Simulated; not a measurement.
Species: P3+. Configuration: [He] 2p6 3s2 4s2 (not the ground configuration).

All-electron calculation, non-relativistic Kohn-Sham, B86b exchange with PBE correlation, spin-polarised, spherical densities, point nucleus. Program: a radial shooting solver on a logarithmic mesh with Libxc functionals.

Energy parts (Ry):
| part | energy |
|---|---|
| total | -645.93610 |
| kinetic | 645.24969 |
| electron-nucleus | -1474.69380 |
| Hartree | 222.86784 |
| exchange-correlation | -39.35982 |

Orbitals (lengths in bohr, moments of r in powers of bohr; r(max) is where P^2 peaks):
| orbital | occ. | eigenvalue (Ry) | <1/r> | r(max) | <r^2> |
|---|---|---|---|---|---|
| 1s | 2 | -161.5694 | 14.58 | 0.06795 | 0.01449 |
| 2p | 6 | -16.34833 | 2.859 | 0.3415 | 0.2531 |
| 3s | 2 | -4.75626 | 0.9849 | 1.289 | 2.334 |
| 3p | 0 | -3.90337 | 0.9177 | 1.327 | 2.588 |
| 3d | 0 | -2.73546 | 0.7838 | 1.263 | 2.836 |
| 4s | 2 | -1.79134 | 0.4336 | 3.040 | 11.20 |

The highest occupied level is 4s at -24.372 eV. The configuration is held as typed, so some empty levels lie below it. Virial ratio -V/T = 2.00106. Summed over all electrons, <r^2> = 28.62 bohr^2, which gives a Langevin (diamagnetic) susceptibility term of -22.7 x 10^-6 cm^3/mol. The electron density at the nucleus is 2069 e/bohr^3. The density falls to 0.001 e/bohr^3 at r = 4.57 bohr.

The run behind this took 0.09 s of wall time on one thread (processor not recorded).
